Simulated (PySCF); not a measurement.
Isomers of C7H8FN, mass 125.064 u with the commonest isotopes. Computed with PBE0/pcSseg-1 in PySCF (dipole) on a GFN2-xTB geometry, gas phase. One conformer each, none proved a minimum here; rigid rotors.

Question: Order these by rotational constant C, smallest first.
A. `[CH2:1]=[CH:2][C:3](=[CH2:4])[C@@:5]([CH3:6])([F:7])[C:8]#[N:9]` with C1–C2–C3–C4 -171°, C2–C3–C5–C6 67°
B. `[NH2:1][CH2:2][c:3]1[cH:4][cH:5][cH:6][c:7]([F:8])[cH:9]1` with H–N1–C2–C3 -59° and 59°, N1–C2–C3–C4 -88°
C. `[CH2:1]=[C:2](/[CH:3]=[C:4]1/[CH2:5][CH:6]=[N:7]1)[CH2:8][F:9]` with C1–C2–C3–C4 180°, C1–C2–C8–F9 0°
D. `[N:1]#[C:2][C@@:3]12[CH2:4][CH2:5][CH2:6][C@@H:7]1[C@H:8]2[F:9]` with C2–C3–C4–C5 123°, C3–C4–C5–C6 31°, C4–C5–C6–C7 -30°, C5–C6–C7–C8 82°
E. `[NH2:1][CH2:2][c:3]1[cH:4][cH:5][cH:6][cH:7][c:8]1[F:9]` with H–N1–C2–C3 -60° and 61°, N1–C2–C3–C4 -3°
F. `[NH2:1][CH2:2][c:3]1[cH:4][cH:5][c:6]([F:7])[cH:8][cH:9]1` with H–N1–C2–C3 59° and -59°, N1–C2–C3–C4 88°

Answer: C (767.9 MHz), F (834.6 MHz), B (885.8 MHz), E (935.9 MHz), D (1111 MHz), A (1223 MHz).

Question: Order these by out-of-plane moment Σ m c² = (Ia + Ib − Ic)/2, smallest first.
A. `[CH2:1]=[C:2](/[CH:3]=[C:4]1/[CH2:5][CH:6]=[N:7]1)[CH2:8][F:9]` with C1–C2–C3–C4 180°, C1–C2–C8–F9 0°
B. `[CH2:1]=[CH:2][C:3](=[CH2:4])[C@@:5]([CH3:6])([F:7])[C:8]#[N:9]` with C1–C2–C3–C4 -171°, C2–C3–C5–C6 67°
C. `[NH2:1][CH2:2][c:3]1[cH:4][cH:5][cH:6][c:7]([F:8])[cH:9]1` with H–N1–C2–C3 -59° and 59°, N1–C2–C3–C4 -88°
D. `[CH2:1]=[CH:2][CH2:3]/[C:4]([F:5])=[C:6](\[CH3:7])[C:8]#[N:9]` with C1–C2–C3–C4 -129°, C2–C3–C4–F5 -103°
E. `CC1=CC(N)=CC(F)=C1`
F. `[N:1]#[C:2][C@@:3]12[CH2:4][CH2:5][CH2:6][C@@H:7]1[C@H:8]2[F:9]` with C2–C3–C4–C5 123°, C3–C4–C5–C6 31°, C4–C5–C6–C7 -30°, C5–C6–C7–C8 82°
G. `[NH2:1][CH2:2][c:3]1[cH:4][cH:5][c:6]([F:7])[cH:8][cH:9]1` with H–N1–C2–C3 59° and -59°, N1–C2–C3–C4 88°

Answer: E (1.70 u·Å²), A (3.19 u·Å²), C (19.83 u·Å²), G (21.75 u·Å²), D (26.57 u·Å²), F (42.44 u·Å²), B (77.04 u·Å²).

Question: Order these by dipole moment, largest first.
A. `[CH2:1]=[C:2](/[CH:3]=[C:4]1/[CH2:5][CH:6]=[N:7]1)[CH2:8][F:9]` with C1–C2–C3–C4 180°, C1–C2–C8–F9 0°
B. `[NH2:1][CH2:2][c:3]1[cH:4][cH:5][cH:6][c:7]([F:8])[cH:9]1` with H–N1–C2–C3 -59° and 59°, N1–C2–C3–C4 -88°
C. `[NH2:1][CH2:2][c:3]1[cH:4][cH:5][c:6]([F:7])[cH:8][cH:9]1` with H–N1–C2–C3 59° and -59°, N1–C2–C3–C4 88°
D. `[CH2:1]=[CH:2][CH2:3]/[C:4]([F:5])=[C:6](\[CH3:7])[C:8]#[N:9]` with C1–C2–C3–C4 -129°, C2–C3–C4–F5 -103°
E. `[N:1]#[C:2][C@@:3]12[CH2:4][CH2:5][CH2:6][C@@H:7]1[C@H:8]2[F:9]` with C2–C3–C4–C5 123°, C3–C4–C5–C6 31°, C4–C5–C6–C7 -30°, C5–C6–C7–C8 82°
F. `[NH2:1][CH2:2][c:3]1[cH:4][cH:5][cH:6][cH:7][c:8]1[F:9]` with H–N1–C2–C3 -60° and 61°, N1–C2–C3–C4 -3°
G. `[CH2:1]=[CH:2][C:3](=[CH2:4])[C@@:5]([CH3:6])([F:7])[C:8]#[N:9]` with C1–C2–C3–C4 -171°, C2–C3–C5–C6 67°
H. `Cc1cc(N)cc(F)c1`

Answer: D (5.59 D), E (5.41 D), A (4.14 D), G (3.85 D), H (2.95 D), F (2.15 D), B (1.41 D), C (0.46 D).

```tsv
SMILES	point group	Ia (u·Å²)	Ib (u·Å²)	Ic (u·Å²)	κ	μa (D)	μb (D)	μc (D)
NCc1cccc(F)c1	C1	169.58	440.62	570.55	-0.75	0.16	1.35	0.37
NCc1ccc(F)cc1	Cs	112.51	536.51	605.53	-0.94	0.42	0.00	0.18
N#C[C@@]12CCC[C@@H]1[C@H]2F	C1	217.93	321.64	454.70	-0.24	5.13	1.53	0.80
C=CC/C(F)=C(\C)C#N	C1	174.91	495.58	617.35	-0.81	5.28	1.26	1.34
C=C(/C=C1/CC=N1)CF	Cs	137.60	526.91	658.14	-0.87	3.69	1.89	0.00
C=CC(=C)[C@@](C)(F)C#N	C1	268.72	298.76	413.39	0.43	2.40	2.01	2.25
Cc1cc(N)cc(F)c1	–	278.60	286.30	561.49	0.89	2.29	1.65	0.87
NCc1ccccc1F	near Cs	203.82	342.07	540.00	-0.30	1.05	1.88	0.00
```

Run times: 8 timed runs behind this (PBE0/pcSseg-1 NMR shielding; inputs of 17 atoms) needed 24 to 86 s of wall time each (median 30 s), on one thread of various Arm Neoverse and Intel Xeon processors (where recorded). Some hosts were shared with other jobs, which can slow a run.
